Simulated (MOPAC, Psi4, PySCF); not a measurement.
Conformational energy of SMILES c1cc(cc(C)c1)CC (C₉H₁₂), singlet. Scanned: dihedral C1–C2–C3–C4; all other coordinates were relaxed at GFN2-xTB. Points at φ and −φ are mirror images. Heavy atoms are numbered in the order of the SMILES CCc1cccc(C)c1, hydrogens after them in the order of the atoms that carry them; the mirror image has the same energies with the sign of each dihedral reversed.

Levels of theory: RKS-B3LYP/6-31G* = restricted B3LYP/6-31G*, spherical d, density fitting // GFN2-xTB (PySCF 2.14.0); PM3, restricted, heats of formation // GFN2-xTB (MOPAC); RKS-B3LYP/6-311+G** = restricted B3LYP/6-311+G**, spherical d, density fitting // GFN2-xTB in PySCF; PBE-D3(BJ)/def2-SVP // GFN2-xTB (Psi4).

Energies relative to the lowest point of each profile, in kcal/mol; the last columns give the difference from PBE-D3(BJ):

| φ / ° | RKS-B3LYP/6-31G* | PM3 | RKS-B3LYP/6-311+G** | PBE-D3(BJ)/def2-SVP | RKS-B3LYP/6-31G* − PBE-D3(BJ)/def2-SVP | PM3 − PBE-D3(BJ)/def2-SVP | RKS-B3LYP/6-311+G** − PBE-D3(BJ)/def2-SVP |
|---|---|---|---|---|---|---|---|
| -165 | 1.1 | 1.0 | 1.0 | 0.7 | 0.4 | 0.3 | 0.3 |
| -150 | 1.0 | 0.9 | 0.9 | 0.8 | 0.2 | 0.1 | 0.1 |
| -135 | 0.7 | 0.6 | 0.7 | 0.7 | 0.1 | -0.1 | 0.0 |
| -120 | 0.3 | 0.2 | 0.3 | 0.4 | 0.0 | -0.2 | -0.1 |
| -105 | 0.1 | 0.0 | 0.1 | 0.1 | 0.0 | -0.1 | 0.0 |
| -90 | 0.0 | 0.0 | 0.0 | 0.0 | 0.0 | 0.0 | 0.0 |
| -75 | 0.1 | 0.0 | 0.1 | 0.1 | 0.0 | -0.1 | 0.0 |
| -60 | 0.3 | 0.2 | 0.3 | 0.4 | 0.0 | -0.1 | 0.0 |
| -45 | 0.7 | 0.6 | 0.7 | 0.7 | 0.0 | -0.1 | 0.0 |
| -30 | 1.0 | 0.9 | 0.9 | 0.8 | 0.2 | 0.1 | 0.1 |
| -15 | 1.0 | 1.0 | 0.9 | 0.6 | 0.4 | 0.4 | 0.3 |
| 0 | 1.0 | 1.1 | 0.9 | 0.5 | 0.5 | 0.5 | 0.4 |
| 15 | 1.0 | 1.0 | 0.9 | 0.6 | 0.4 | 0.4 | 0.3 |
| 30 | 1.0 | 0.9 | 0.9 | 0.8 | 0.2 | 0.1 | 0.1 |
| 45 | 0.7 | 0.6 | 0.7 | 0.7 | 0.0 | -0.1 | 0.0 |
| 60 | 0.3 | 0.2 | 0.3 | 0.4 | 0.0 | -0.1 | 0.0 |
| 75 | 0.1 | 0.0 | 0.1 | 0.1 | 0.0 | -0.1 | 0.0 |
| 90 | 0.0 | 0.0 | 0.0 | 0.0 | 0.0 | 0.0 | 0.0 |
| 105 | 0.1 | 0.0 | 0.1 | 0.1 | 0.0 | -0.1 | 0.0 |
| 120 | 0.3 | 0.2 | 0.3 | 0.4 | 0.0 | -0.2 | -0.1 |
| 135 | 0.7 | 0.6 | 0.7 | 0.7 | 0.1 | -0.1 | 0.0 |
| 150 | 1.0 | 0.9 | 0.9 | 0.8 | 0.2 | 0.1 | 0.1 |
| 165 | 1.1 | 1.0 | 1.0 | 0.7 | 0.4 | 0.3 | 0.3 |
| 180 | 1.1 | 1.1 | 1.0 | 0.6 | 0.5 | 0.5 | 0.4 |

RKS-B3LYP/6-31G* is furthest from PBE-D3(BJ)/def2-SVP at 180 (0.5 kcal/mol, above); its mean absolute difference over the points is 0.2 kcal/mol.

PM3 is furthest from PBE-D3(BJ)/def2-SVP at 0 (0.5 kcal/mol, above); its mean absolute difference over the points is 0.2 kcal/mol.

RKS-B3LYP/6-311+G** is furthest from PBE-D3(BJ)/def2-SVP at 180 (0.4 kcal/mol, above); its mean absolute difference over the points is 0.1 kcal/mol.
